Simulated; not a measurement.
Reaction (substitution at a C–O bond): `[SiH3]O[CH2][ZnH]` + HCl → `Cl[CH2][ZnH]` + `O[SiH3]`

Gas-phase electronic energies from the program, PBE0-D4/def2-TZVP geometries. CCSD(T)/CBS adds triple-zeta CCSD(T) − MP2 to the extrapolated MP2 energy (def2 sets, frozen cores). This one scheme is used for every species. Functionals use def2-TZVPP. Scalar relativity is left out up to krypton. Each species was taken in one conformer, which may not be the lowest.

```
        level  ΔE (kcal/mol)
      ωB97M-V          -10.0
HF/def2-QZVPP          -10.5
```

**Question.** What does CCSD(T)/CBS give? (An estimate is asked.)

**Answer.** Computed: -10.7 kcal/mol. The listed levels differ from it by 0.7, 0.2 kcal/mol.

Largest T1 diagnostic among the species: 0.014.

At CCSD(T), def2-SVP lies +5.9 kcal/mol from the extrapolated value and def2-TZVPP +1.4 kcal/mol. The D4 term adds +1.0 kcal/mol with B3LYP and +0.6 kcal/mol with PBE0; it sums over pairs of atoms, weighted by their polarisabilities, and B3LYP, whose exchange is more repulsive, gets the larger term. Leaving LDA and LC-ωPBE aside and taking each functional with its dispersion term where it has one, the values, not all of them listed here, spread over 2.2 kcal/mol, from PBE-QIDH to BLYP-D4. LDA lies +1.6 kcal/mol from PBE without D4.

B3LYP here is the variant with VWN-RPA as its local correlation; programs differ in this.

Wall times of runs on species here (2 to 10 atoms): CCSD(T)/def2-SVP single point (2 runs), 0.1 to 0.4 s each on 2 threads; PBE0-D4/def2-TZVP vibrational analysis (4 runs), 1.5 s to 2.2 min each on 2 to 4 threads. The processor was Arm Neoverse V2 (where recorded). Some hosts were shared with other jobs. The program was a development build.
